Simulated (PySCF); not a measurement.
**`CSc1cc[c]([GaH2])o1`, C5H7GaOS**

Cartesian coordinates in Å; atom numbers follow the order of the lines, from 1:
```xyz
15

C    -2.516    0.748    0.219
S    -2.200   -1.039    0.314
C    -0.464   -1.036    0.118
C     0.420   -2.080    0.081
C     1.697   -1.502   -0.094
C     1.531   -0.145   -0.155
Ga    2.033    1.755   -0.325
O     0.180    0.130   -0.021
H    -2.194    1.123   -0.749
H    -3.587    0.872    0.336
H    -1.987    1.255    1.021
H     0.179   -3.120    0.170
H     2.628   -2.031   -0.167
H     3.468    2.357   -0.545
H     0.807    2.722   -0.224
```

The calculation used GIAO HF/pcSseg-1 magnetisability, rotational g tensor and spin-rotation constants, non-relativistic, gas phase in PySCF. Geometry: GFN2-xTB.

The calculation is non-relativistic, which matters for the atoms heavier than Zn.

Problem. Give the nuclear spin-rotation constants along the inertial axes (H = +C I·J) beside the isotropic shieldings.

Solution. Rotational constants 2.3121, 0.6720, 0.5224 GHz. A star marks the isotopologue with that one atom substituted, in its own axes.
| atom | isotope | Caa (kHz) | Cbb (kHz) | Ccc (kHz) | mean (kHz) | σ (ppm) |
| --- | --- | --- | --- | --- | --- | --- |
| Ga7 | 69Ga | 3.937 | 1.197 | 0.820 | 1.985 | 1488.3 |
| H9 | 1H | -0.151 | -0.065 | -0.008 | -0.075 | 29.2 |
| H10 | 1H | -0.072 | -0.034 | -0.060 | -0.056 | 30.0 |
| H11 | 1H | -0.144 | -0.065 | -0.010 | -0.073 | 29.1 |
| H12 | 1H | -0.004 | -0.002 | -0.059 | -0.021 | 25.6 |
| H13 | 1H | -0.123 | 0.044 | -0.058 | -0.045 | 24.5 |
| H14 | 1H | 0.078 | -0.051 | -0.040 | -0.005 | 26.5 |
| H15 | 1H | -0.159 | 0.020 | -0.040 | -0.059 | 26.3 |
| C1 | 13C* | 0.277 | 0.087 | 0.070 | 0.145 | 176.1 |
| S2 | 33S* | 0.569 | 0.131 | 0.130 | 0.277 | 556.0 |
| C3 | 13C* | 1.222 | 0.244 | 0.104 | 0.523 | 21.5 |
| C4 | 13C* | 0.909 | 0.202 | 0.062 | 0.391 | 82.7 |
| C5 | 13C* | 0.931 | 0.268 | 0.066 | 0.422 | 57.4 |
| C6 | 13C* | 1.070 | 0.305 | 0.097 | 0.490 | 20.4 |
| O8 | 17O* | -0.942 | -0.286 | -0.058 | -0.429 | 13.4 |

For the geometry as given, no vibrational averaging.

Problem. How do the rotational constants and the g tensor change when H9, H10, H11, H12, H13, H14, H15 are replaced by deuterium?

Solution. Constants 1.9651, 0.6397, 0.4856 GHz; g -0.0287, -0.0134, 0.0010, against -0.0338, -0.0141, 0.0011 before.

The PySCF run behind this (15 atoms in its input) took 27 s of wall time on one thread of Arm Neoverse V1, with a peak memory of 1 GiB. The host was shared, so the time is rough.
